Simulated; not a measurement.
Reactions of BFGaGeH5, SMILES `[BH2][GeH]([F])[GaH2]`.

Calculated with an electronic-structure code (gas phase, PBE0-D4/def2-TZVP geometries, no zero-point term in ΔE). CCSD(T)/CBS adds triple-zeta CCSD(T) − MP2 to the extrapolated MP2 energy (def2 sets, frozen cores). This one scheme is used for every species. For As, Ga, Ge outer-core shells are correlated without core-valence functions, which leaves a few kJ/mol of doubt a bond. Scalar relativity is left out up to krypton. One conformer a species, not always the lowest.

```json
{"reaction": "`[BH2][GeH]([F])[GaH2]` + `F[SiH3]` → `F[SiH2][GaH2]` + `[BH2][GeH2][F]`", "CCSD/CBS(def2) (kJ/mol)": "37", "CCSD(T)/CBS(def2) (kJ/mol)": "38"}
{"reaction": "`[BH2][GeH]([F])[GaH2]` + `CCNC(C)(C)C` → `BN(CC)C(C)(C)C` + `[F][GeH2][GaH2]`", "CCSD/CBS(def2) (kJ/mol)": "-149", "CCSD(T)/CBS(def2) (kJ/mol)": "-153"}
{"reaction": "`[BH2][GeH]([F])[GaH2]` + CH₄ → `[BH2][GeH]([CH3])[F]` + `[GaH3]`", "CCSD/CBS(def2) (kJ/mol)": "54", "CCSD(T)/CBS(def2) (kJ/mol)": "55"}
{"reaction": "`[BH2][GeH]([F])[GaH2]` + `CN[SiH2]N` → `BN(C)[SiH2]N` + `[F][GeH2][GaH2]`", "CCSD/CBS(def2) (kJ/mol)": "-140", "CCSD(T)/CBS(def2) (kJ/mol)": "-142"}
{"reaction": "`[BH2][GeH]([F])[GaH2]` + `OC[AsH2]` → `B[AsH]CO` + `[F][GeH2][GaH2]`", "CCSD/CBS(def2) (kJ/mol)": "-26", "CCSD(T)/CBS(def2) (kJ/mol)": "-27"}
{"reaction": "`[BH2][GeH]([F])[GaH2]` + `NCS` → `BNCS` + `[F][GeH2][GaH2]`", "CCSD/CBS(def2) (kJ/mol)": "-156", "CCSD(T)/CBS(def2) (kJ/mol)": "-157"}
```

Largest T1 diagnostic: 0.014, for `[BH2][GeH]([F])[GaH2]`.

Wall times of runs on species here (4 to 24 atoms): PBE0-D4/def2-TZVP relaxation (16 runs), 0.85 to 46 s each on 2 to 4 threads, plus one NVIDIA H100 GPU for 2 of the runs; PBE0-D4/def2-TZVP vibrational analysis (12 runs), 1.7 s to 2.9 min each on 2 to 4 threads. They ran on various AMD EPYC, Arm Neoverse and Intel Xeon processors (where recorded). Some hosts and some GPUs were shared, so the times are rough. The program was a development build.
